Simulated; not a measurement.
Species: Cm14+. Configuration: [Xe] 4f14 5d10 5f1 6p1 6d2 (not the ground configuration). Method: scalar-relativistic Kohn-Sham, exchange-only B88, spin-polarised, spherical densities, point nucleus; open shells are filled with parallel spins first (spin-orbit coupling, left out, can overturn this in heavy ions); computed with a radial shooting solver on a logarithmic mesh with Libxc functionals.

Local quantities along the radius. ELF = 1/(1 + alpha^2) is the electron localisation function; alpha = (tau - tau_W)/tau_unif compares the Pauli kinetic energy density with that of the uniform gas (summed over spins); s = |grad rho|/(2 (3 pi^2)^(1/3) rho^(4/3)) is the reduced gradient; -r V(r) is the screened charge that the Kohn-Sham potential of spin up presents (atomic units); 4 pi r^2 rho is in e/bohr. tau is taken from the large components.

r (bohr),ELF,alpha,s,-r V(r),4 pi r^2 rho
0.0005213,1.000,0.01513,1.374,95.71,12.21
0.0006953,1.000,0.01687,1.157,95.58,17.79
0.0009274,1.000,0.01923,0.9912,95.42,25.62
0.001237,0.999,0.02257,0.8665,95.19,36.32
0.00165,0.999,0.02748,0.7759,94.90,50.46
0.0022,0.999,0.03511,0.7144,94.51,68.21
0.002958,0.998,0.04814,0.6781,93.99,89.52
0.003946,0.995,0.07083,0.6672,93.32,111.1
0.005263,0.987,0.1148,0.6795,92.46,129.6
0.007019,0.958,0.2082,0.7122,91.35,139.9
0.009362,0.850,0.4199,0.7497,89.94,138.5
0.01249,0.574,0.8617,0.7354,88.17,128.5
0.01665,0.348,1.368,0.5720,85.94,122.8
0.02221,0.405,1.211,0.3415,83.22,137.4
0.02963,0.648,0.7375,0.2864,79.92,170.9
0.03951,0.745,0.5857,0.3791,75.93,191.3
0.05312,0.561,0.8846,0.4739,71.08,171.8
0.07085,0.351,1.359,0.3337,65.60,151.8
0.0945,0.567,0.8739,0.2045,59.53,174.8
0.126,0.694,0.6635,0.3547,52.89,178.1
0.1681,0.380,1.276,0.4302,45.88,127.1
0.2242,0.451,1.103,0.1560,38.85,122.8
0.2991,0.718,0.6261,0.3016,32.22,131.8
0.3989,0.478,1.044,0.5494,26.50,77.53
0.532,0.360,1.334,0.3317,22.03,46.17
0.7096,0.710,0.6391,0.4186,18.77,38.98
0.9464,0.461,1.080,0.8349,16.58,18.23
1.272,0.201,1.997,0.9497,15.48,6.084
1.697,0.315,1.476,1.327,15.00,2.605
2.263,0.085,3.281,3.674,14.56,0.4889
3.019,0.002,22.13,14.93,14.30,0.02126
4.026,0.000,529.6,107.2,14.16,0.0001376

On this mesh the ELF has minima near r = 0.019, 0.071, 0.19, 0.46, 1.3 bohr, which separate the shells, and maxima near 0.040 (0.74), 0.13 (0.69), 0.30 (0.72), 0.71 (0.71), 1.7 (0.31).

Timing: the calculation behind this took 0.43 s of wall time on one thread of Arm Neoverse N1. The host was shared, so the time is rough.
